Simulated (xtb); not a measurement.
xtb input (GFN1-xTB):

```bash
xtb mol.xyz --gfn 1 --sp --chrg 0 --uhf 0
```
mol.xyz:
```
5

Al    -0.00653357     0.01315504    -0.00794229
F     -1.39024871    -0.84274989    -0.23757517
F      0.07204872     1.54413220    -0.58607768
O      1.32366063    -0.62215038     0.79430802
H      1.35945132    -1.50625337     1.16166128
```

Output:

```
           -------------------------------------------------
          |                Calculation Setup                |
           -------------------------------------------------

           -------------------------------------------------
          |                 G F N 1 - x T B                 |
           -------------------------------------------------

        Reference                      10.1021/acs.jctc.7b00118
      * Hamiltonian:
        H0-scaling (s, p, d)           1.850000    2.250000    2.000000
        zeta-weighting                 0.000000
      * Dispersion:
        s8                             2.400000
        a1                             0.630000
        a2                             5.000000
        s9                             0.000000
      * Repulsion:
        kExp                           1.500000
        rExp                           1.000000
      * Coulomb:
        alpha                          2.000000
        third order                    atomic
        anisotropic                    false
      * Halogen bond correction:
        rad-scale                      1.300000
        damping                        0.440000

          ...................................................
          :                      SETUP                      :
          :.................................................:
          :  # basis functions                  24          :
          :  # atomic orbitals                  23          :
          :  # shells                           11          :
          :  # electrons                        24          :
          :  # halogen bonds                     0          :
          :  max. iterations                   250          :
          :  Hamiltonian                  GFN1-xTB          :
          :  restarted?                      false          :
          :  GBSA solvation                  false          :
          :  PC potential                    false          :
          :  electronic temp.          300.0000000     K    :
          :  accuracy                    1.0000000          :
          :  -> integral cutoff          0.2500000E+02      :
          :  -> integral neglect         0.1000000E-07      :
          :  -> SCF convergence          0.1000000E-05 Eh   :
          :  -> wf. convergence          0.2000000E-04 e    :
          :  Broyden damping             0.4000000          :
          :  net charge                          0          :
          :  unpaired electrons                  0          :
          ...................................................

 iter      E             dE          RMSdq      gap      omega  full diag
   1    -17.0239440 -0.170239E+02  0.671E+00    5.77       0.0  T
   2    -17.0313860 -0.744201E-02  0.366E+00    5.18       1.0  T
   3    -17.0277427  0.364325E-02  0.129E+00    5.61       1.0  T
   4    -17.0330400 -0.529721E-02  0.530E-02    5.32       1.0  T
   5    -17.0330438 -0.380874E-05  0.898E-03    5.31       5.0  T
   6    -17.0330444 -0.646267E-06  0.329E-04    5.32     136.1  T
   7    -17.0330444 -0.276486E-09  0.199E-04    5.32     225.2  T
   8    -17.0330444 -0.988365E-11  0.472E-05    5.32     947.3  T

   *** convergence criteria satisfied after 8 iterations ***

         #    Occupation            Energy/Eh            Energy/eV
      -------------------------------------------------------------
         1        2.0000           -0.8395092             -22.8442
       ...           ...                  ...                  ...
         6        2.0000           -0.5541494             -15.0792
         7        2.0000           -0.5500424             -14.9674
         8        2.0000           -0.5332955             -14.5117
         9        2.0000           -0.5310599             -14.4509
        10        2.0000           -0.5278035             -14.3623
        11        2.0000           -0.5218959             -14.2015
        12        2.0000           -0.5194737             -14.1356 (HOMO)
        13                         -0.3241008              -8.8192 (LUMO)
        14                         -0.1451334              -3.9493
        15                         -0.0642012              -1.7470
        16                         -0.0604040              -1.6437
        17                         -0.0321911              -0.8760
       ...                                ...                  ...
        23                          0.8353062              22.7298
      -------------------------------------------------------------
                  HL-Gap            0.1953728 Eh            5.3164 eV
             Fermi-level           -0.4217872 Eh          -11.4774 eV

 SCC (total)                   0 d,  0 h,  0 min,  0.003 sec
 SCC setup                      ...        0 min,  0.000 sec (  2.359%)
 Dispersion                     ...        0 min,  0.000 sec (  1.124%)
 classical contributions        ...        0 min,  0.000 sec (  0.588%)
 integral evaluation            ...        0 min,  0.001 sec ( 25.668%)
 iterations                     ...        0 min,  0.001 sec ( 31.187%)
 molecular gradient             ...        0 min,  0.001 sec ( 35.771%)
 printout                       ...        0 min,  0.000 sec (  3.138%)

         :::::::::::::::::::::::::::::::::::::::::::::::::::::
         ::                     SUMMARY                     ::
         :::::::::::::::::::::::::::::::::::::::::::::::::::::
         :: total energy             -16.985433472396 Eh    ::
         :: gradient norm              0.013107059961 Eh/a0 ::
         :: HOMO-LUMO gap              5.316365676182 eV    ::
         ::.................................................::
         :: SCC energy               -17.033044416217 Eh    ::
         :: -> electrostatic           0.082510637545 Eh    ::
         :: repulsion energy           0.048373151223 Eh    ::
         :: dispersion energy         -0.000762207402 Eh    ::
         :: halogen bond corr.         0.000000000000 Eh    ::
         :: add. restraining           0.000000000000 Eh    ::
         :: total charge               0.000000000000 e     ::
         :::::::::::::::::::::::::::::::::::::::::::::::::::::

           -------------------------------------------------
          |                Property Printout                |
           -------------------------------------------------

    * Orbital Energies and Occupations

         #    Occupation            Energy/Eh            Energy/eV
      -------------------------------------------------------------
         1        2.0000           -0.8395092             -22.8442
         2        2.0000           -0.8234337             -22.4068
         3        2.0000           -0.7816449             -21.2696
         4        2.0000           -0.6275095             -17.0754
         5        2.0000           -0.5705456             -15.5253
         6        2.0000           -0.5541494             -15.0792
         7        2.0000           -0.5500424             -14.9674
         8        2.0000           -0.5332955             -14.5117
         9        2.0000           -0.5310599             -14.4509
        10        2.0000           -0.5278035             -14.3623
        11        2.0000           -0.5218959             -14.2015
        12        2.0000           -0.5194737             -14.1356 (HOMO)
        13                         -0.3241008              -8.8192 (LUMO)
        14                         -0.1451334              -3.9493
        15                         -0.0642012              -1.7470
        16                         -0.0604040              -1.6437
        17                         -0.0321911              -0.8760
        18                         -0.0157409              -0.4283
Note: The following floating-point exceptions are signalling: IEEE_DENORMAL
normal termination of xtb
        19                          0.0154317               0.4199
        20                          0.0674932               1.8366
        21                          0.3384949               9.2109
        22                          0.4830852              13.1454
        23                          0.8353062              22.7298
      -------------------------------------------------------------
                  HL-Gap            0.1953728 Eh            5.3164 eV
             Fermi-level           -0.4217872 Eh          -11.4774 eV

  Mulliken/CM5 charges         n(s)   n(p)   n(d)
     1Al    0.79005  0.75985   0.693  0.987  0.530
     2F    -0.31395 -0.29816   1.779  5.535  0.000
     3F    -0.29532 -0.27909   1.775  5.520  0.000
     4O    -0.55892 -0.73994   1.653  4.905  0.000
     5H     0.37814  0.55734   0.622  0.000  0.000

Wiberg/Mayer (AO) data.
largest (>0.10) Wiberg bond orders for each atom

 ---------------------------------------------------------------------------
     #   Z sym  total        # sym  WBO       # sym  WBO       # sym  WBO
 ---------------------------------------------------------------------------
     1  13 Al   3.535 --     4 O    1.268     3 F    1.137     2 F    1.101
     2   9 F    1.199 --     1 Al   1.101
     3   9 F    1.226 --     1 Al   1.137
     4   8 O    2.175 --     1 Al   1.268     5 H    0.820
     5   1 H    0.858 --     4 O    0.820
 ---------------------------------------------------------------------------

Topologies differ in total number of bonds
Writing topology from bond orders to xtbtopo.mol

 dipole moment from electron density (au)
     X       Y       Z
   0.2482  -0.9706   0.4895  total (Debye):    2.834

           -------------------------------------------------
          | TOTAL ENERGY              -16.985433472396 Eh   |
          | GRADIENT NORM               0.013107059961 Eh/α |
          | HOMO-LUMO GAP               5.316365676182 eV   |
           -------------------------------------------------

------------------------------------------------------------------------
------------------------------------------------------------------------
 total:
 SCF:
```
